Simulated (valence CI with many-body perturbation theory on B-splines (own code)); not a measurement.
## Ts XIII: calculated level list

Calculated by relativistic CI+MBPT: five valence electrons over a frozen Dirac-Fock core [Rn] 5f14, radial functions for each j: 7 s, 7 p, 8 d, 6 f, 4 g, 1 h, with the one-electron correlation potential Σ1, the two-electron term Σ2, the three-electron term Σ3, Breit, model QED; selected CI, second order for the rest, scaled by the run's own slope (own B-spline code, finite nucleus).

No measured levels were compared; by estimate terms of the open shell hold to 2 to 4 % of their energy, and close levels can change places. Core correlation moves these levels by up to 18000 cm⁻¹, and in measured spectra 5 to 20 % of such shifts remained as error; rates that hang on mixing are uncertain with them. Among the levels kept, up to 490 cm⁻¹ of a level comes from second order outside the variational space, and about a tenth of that is noise between levels of different J, which matters for small intervals. Only levels of the ground parity were solved; by the run's estimate the other parity begins above the list, which can be wrong where configurations are misplaced. The start configuration was taken from a lighter ion of the sequence.

Levels 1 to 45 of 46, with energies above the lowest level, (6d3/2^4 6d5/2) J=5/2. "Leading %" is the weight of the configuration and term that name the level; weights of strongly mixed levels are sums over their largest components and can fall short. In the jj column 3d3/2^4 stands for four electrons in 3d with j = 3/2. Lifetimes count E1, E2, E3, M1 and M2 decay at the calculated energies, and are blank where another channel may lead or the interval is too uncertain; long ones can be off by a factor of two.

| No. | Configuration | Term | J | E (cm⁻¹) | Leading % | Lifetime | Second component | Leading jj |
| --- | --- | --- | --- | --- | --- | --- | --- | --- |
| 1 | 6d⁵ | ⁴P | 5/2 | 0.0 | 26 |  | 23 % 6d⁵ ²D | 6d3/2^4 6d5/2 (94 %) |
| 2 | 6d⁵ | ⁶S | 5/2 | 48218 | 37 | 250 μs | 22 % 6d⁵ ²F | 6d3/2^3 6d5/2^2 (90 %) |
| 3 | 6d⁵ | ⁴G | 7/2 | 62158 | 33 | 459 μs | 23 % 6d⁵ ⁴D | 6d3/2^3 6d5/2^2 (98 %) |
| 4 | 6d⁵ | ⁴D | 3/2 | 63540 | 41 | 203 μs | 28 % 6d⁵ ⁴P | 6d3/2^3 6d5/2^2 (97 %) |
| 5 | 6d⁵ | ²H | 11/2 | 66155 | 42 |  | 34 % 6d⁵ ⁴G | 6d3/2^3 6d5/2^2 (98 %) |
| 6 | 6d⁵ | ²G | 9/2 | 70135 | 30 | 67.2 ms | 30 % 6d⁵ ⁴G | 6d3/2^3 6d5/2^2 (96 %) |
| 7 | 6d⁵ | ²D | 5/2 | 72418 | 31 | 3.92 ms | 29 % 6d⁵ ⁴D | 6d3/2^3 6d5/2^2 (92 %) |
| 8 | 6d⁵ | ⁴P | 1/2 | 74860 | 41 | 26.4 ms | 29 % 6d⁵ ²S | 6d3/2^3 6d5/2^2 (89 %) |
| 9 | 6d⁵ | ²F | 7/2 | 78748 | 39 | 10.6 ms | 33 % 6d⁵ ²G | 6d3/2^3 6d5/2^2 (96 %) |
| 10 | 6d⁵ | ²D | 3/2 | 95025 | 58 | 1.36 ms | 22 % 6d⁵ ⁴F | 6d3/2^3 6d5/2^2 (86 %) |
| 11 | 6d⁵ | ⁶S | 5/2 | 110120 | 32 | 105 μs | 28 % 6d⁵ ²D | 6d3/2^2 6d5/2^3 (89 %) |
| 12 | 6d⁵ | ⁴D | 7/2 | 119380 | 52 | 196 μs | 40 % 6d⁵ ⁴G | 6d3/2^2 6d5/2^3 (98 %) |
| 13 | 6d⁵ | ²I | 11/2 | 122460 | 50 | 285 μs | 48 % 6d⁵ ⁴G | 6d3/2^2 6d5/2^3 (98 %) |
| 14 | 6d⁵ | ⁴G | 9/2 | 123390 | 60 | 291 μs | 36 % 6d⁵ ²G | 6d3/2^2 6d5/2^3 (95 %) |
| 15 | 6d⁵ | ⁴D | 1/2 | 125170 | 75 | 160 μs | 16 % 6d⁵ ²S | 6d3/2^2 6d5/2^3 (95 %) |
| 16 | 6d⁵ | ⁴P | 3/2 | 128930 | 51 | 104 μs | 34 % 6d⁵ ⁴F | 6d3/2^2 6d5/2^3 (96 %) |
| 17 | 6d⁵ | ²F | 5/2 | 129590 | 42 | 197 μs | 29 % 6d⁵ ⁴D | 6d3/2^2 6d5/2^3 (95 %) |
| 18 | 6d⁵ | ²I | 13/2 | 129940 | 99 | 1.33 ms |  | 6d3/2^2 6d5/2^3 (99 %) |
| 19 | 6d⁵ | ²H | 9/2 | 138320 | 51 | 149 μs | 47 % 6d⁵ ⁴F | 6d3/2^2 6d5/2^3 (99 %) |
| 20 | 6d⁵ | ²G | 7/2 | 138680 | 58 | 536 μs | 36 % 6d⁵ ²F | 6d3/2^2 6d5/2^3 (97 %) |
| 21 | 6d⁵ | ⁴F | 5/2 | 140370 | 64 | 151 μs | 24 % 6d⁵ ²D | 6d3/2^2 6d5/2^3 (96 %) |
| 22 | 6d⁵ | ²D | 3/2 | 141940 | 85 | 344 μs | 9 % 6d⁵ ⁴D | 6d3/2^2 6d5/2^3 (86 %) |
| 23 | 6d⁵ | ⁴P | 1/2 | 147010 | 43 | 182 μs | 36 % 6d⁵ ²P | 6d3/2^2 6d5/2^3 (83 %) |
| 24 | 6d⁵ | ²G | 7/2 | 148610 | 45 | 273 μs | 32 % 6d⁵ ²F | 6d3/2^2 6d5/2^3 (94 %) |
| 25 | 6d⁵ | ²G | 9/2 | 158140 | 77 | 458 μs | 12 % 6d⁵ ²H | 6d3/2^2 6d5/2^3 (95 %) |
| 26 | 6d⁴7s | ⁴P | 1/2 | 164530 | 45 | 51.9 μs | 26 % 6d⁴7s ⁶D | 6d3/2^4 7s (91 %) |
| 27 | 6d⁵ | ²P | 3/2 | 171620 | 72 | 372 μs | 24 % 6d⁵ ²D | 6d3/2^2 6d5/2^3 (94 %) |
| 28 | 6d⁵ | ²D | 5/2 | 175460 | 68 | 177 μs | 13 % 6d⁵ ⁴D | 6d3/2^2 6d5/2^3 (80 %) |
| 29 | 6d⁵ | ²F | 5/2 | 184150 | 31 | 65.5 μs | 30 % 6d⁵ ⁴P | 6d3/2 6d5/2^4 (86 %) |
| 30 | 6d⁵ | ²F | 7/2 | 193140 | 30 | 91.0 μs | 27 % 6d⁵ ⁴F | 6d3/2 6d5/2^4 (97 %) |
| 31 | 6d⁵ | ⁴D | 3/2 | 194980 | 30 | 74.8 μs | 29 % 6d⁵ ²D | 6d3/2 6d5/2^4 (95 %) |
| 32 | 6d⁵ | ²H | 11/2 | 197530 | 56 | 112 μs | 26 % 6d⁵ ²I | 6d3/2 6d5/2^4 (98 %) |
| 33 | 6d⁵ | ²G | 9/2 | 203060 | 53 | 129 μs | 18 % 6d⁵ ²H | 6d3/2 6d5/2^4 (95 %) |
| 34 | 6d⁵ | ²D | 5/2 | 207630 | 62 | 114 μs | 21 % 6d⁵ ²F | 6d3/2 6d5/2^4 (89 %) |
| 35 | 6d⁵ | ²G | 7/2 | 209970 | 53 | 130 μs | 32 % 6d⁵ ²F | 6d3/2 6d5/2^4 (94 %) |
| 36 | 6d⁴7s | ⁶D | 3/2 | 212060 | 59 | 49.8 μs | 32 % 6d⁴7s ⁴P | 6d3/2^3 6d5/2 7s (93 %) |
| 37 | 6d⁵ | ²P | 1/2 | 217250 | 50 | 114 μs | 33 % 6d⁵ ²S | 6d3/2 6d5/2^4 (88 %) |
| 38 | 6d⁴7s | ⁶D | 5/2 | 228220 | 45 | 44.0 μs | 15 % 6d⁴7s ⁴D | 6d3/2^3 6d5/2 7s (84 %) |
| 39 | 6d⁴7s | ²P | 1/2 | 228850 | 36 | 14.7 μs | 32 % 6d⁴7s ⁴D | 6d3/2^3 6d5/2 7s (88 %) |
| 40 | 6d⁴7s | ⁴F | 9/2 | 231660 | 32 | 26.1 μs | 19 % 6d⁴7s ²G | 6d3/2^3 6d5/2 7s (93 %) |
| 41 | 6d⁴7s | ⁴F | 7/2 | 231880 | 25 | 44.5 μs | 20 % 6d⁴7s ⁶D | 6d3/2^3 6d5/2 7s (91 %) |
| 42 | 6d⁵ | ²D | 3/2 | 235850 | 73 | 86.1 μs | 16 % 6d⁵ ²P | 6d3/2 6d5/2^4 (92 %) |
| 43 | 6d⁴7s | ²G | 7/2 | 241610 | 26 | 21.2 μs | 23 % 6d⁴7s ⁴H | 6d3/2^3 6d5/2 7s (91 %) |
| 44 | 6d⁴7s | ⁴D | 3/2 | 243210 | 34 | 20.2 μs | 23 % 6d⁴7s ⁴F | 6d3/2^3 6d5/2 7s (92 %) |
| 45 | 6d⁴7s | ⁴G | 5/2 | 247130 | 28 | 20.3 μs | 28 % 6d⁴7s ²F | 6d3/2^3 6d5/2 7s (92 %) |

The ionisation energy to 6d⁴ ³P0 of the next ion comes out as 201.61 eV. All 46 levels together are meant to be complete up to 276430 cm⁻¹.

Time and hardware: the run behind this needed 12 min on one thread of Intel Xeon at 2.3 GHz. The host was shared, so the time is rough.
